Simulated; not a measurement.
Program: an electronic-structure code.

Input file:

```yaml
crystal:
  periodic: [false, false, false]
  atoms:
    - { symbol: B, position_ang: [0.013647, -0.077213, -0.03665] }
    - { symbol: Cl, position_ang: [-0.062765, -0.115934, 1.750892] }
    - { symbol: F, position_ang: [1.175436, 0.213299, -0.622583] }
    - { symbol: O, position_ang: [-1.072774, -0.333964, -0.816089] }
    - { symbol: H, position_ang: [-1.862344, -0.532888, -0.27707] }
magnetization:
  spin_polarized: true
  initial_magnetization: 1
basis:
  gaussian: { orbitals: "6-31G*" }
hamiltonian:
  xc: revpbe
  dispersion: d4
md:
  timestep: 1.0
  n_steps: 25
  ensemble: nvt_langevin
  temperature: 700.0
  initial_velocities: maxwell_boltzmann
  seed: 487612
  friction: 0.02
  masses: [{ species: H, mass: 2.014 }]
```

Command:

```bash
$ dft run input.yaml --threads 1 --pin off --max-ram 2048MiB --backend cpu --events-out ev --progress --plain --runs-dir out
```

Q: What does the program answer?

A: The input was rejected before any iteration.

```
Error: a molecule whose nuclei and cores have a total charge of 40 cannot have a net charge of 0 together with 1 unpaired electrons
```

Run time: the revPBE-D4/6-31G* dynamics run behind this (5 atoms in its input) lasted 0.05 s of wall time on one thread of AMD EPYC 7R43 (Zen 3). The host was shared, and the program was a development build.
